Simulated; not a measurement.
H I, configuration 1s1 (the NIST ground configuration).

All-electron calculation, non-relativistic Kohn-Sham, TPSS, spin-polarised, spherical densities, point nucleus; open shells are filled with parallel spins first; meta-GGA in the generalised Kohn-Sham scheme. Program: a radial shooting solver on a logarithmic mesh with Libxc functionals.

Energy parts (Ry):
| part | energy |
|---|---|
| total | -1.00047 |
| kinetic | 1.00047 |
| electron-nucleus | -1.99993 |
| Hartree | 0.62103 |
| exchange-correlation | -0.62204 |

Orbitals (lengths in bohr, moments of r in powers of bohr; r(90%) holds 90 % of the orbital's charge):
orbital  occ.  eigenvalue (Ry)  <r^4>  r(90%)    <r>
1s up       1         -0.57154  26.23    2.72  1.519

The highest occupied level is 1s up at -7.776 eV. Summed over all electrons, <r^2> = 3.127 bohr^2, which gives a Langevin (diamagnetic) susceptibility term of -2.48 x 10^-6 cm^3/mol. Spin moment in Bohr magnetons: 1. The electron density at the nucleus is 0.3249 e/bohr^3. The density falls to 0.001 e/bohr^3 at r = 2.88 bohr. For comparison, the ionisation energy in NIST's Atomic Spectra Database is 13.598 eV (theoretical). In exact Kohn-Sham theory the highest level is minus the ionisation energy, but local and semilocal functionals leave it too shallow, through self-interaction and a potential that decays too fast; potentials with the right tail come closer.

The calculation behind this took 0.04 s (wall time) on one thread (processor not recorded).
